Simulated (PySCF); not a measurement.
Here is a job for PySCF on the dimethylaminyl radical, (CH3)2N, with one C–H bond (C1–H5) stretched to 1.6 times its normal length.
```python
from pyscf import gto, scf, dft

mol = gto.Mole()
mol.atom = '''
    C     0.129368   -0.113651    1.201764
    N    -0.399531    0.389421    0.004322
    C     0.104668   -0.112290   -1.204294
    H     0.935350   -0.853044    1.078917
    H     0.712434    1.230327    2.169013
    H    -0.684847   -0.561087    1.786736
    H     0.912994   -0.851812   -1.098855
    H     0.456607    0.728383   -1.815228
    H    -0.721389   -0.559075   -1.772934
'''
mol.basis = '3-21g'
mol.charge = 0
mol.spin = 1
mol.verbose = 4
mol.build()

mf = dft.UKS(mol)
mf.xc = 'pbe0'
mf.kernel()
```

What does this run give for the number of basis functions, nuclear repulsion energy, Mulliken (on the basis functions themselves) charges in atom order, <S^2>, total energy?


The number of basis functions comes out as 39 and the nuclear repulsion energy comes out as 75.6876 Eh. The Mulliken (on the basis functions themselves) charges in atom order is C1 -0.30, N2 -0.38, C3 -0.49, H4 0.19, H5 0.04, H6 0.25, H7 0.19, H8 0.25, H9 0.25 and the <S^2> comes out as 0.808. The total energy is -133.5117 Eh.

These values belong to the state on which the SCF converged, which isn't shown to be the lowest.
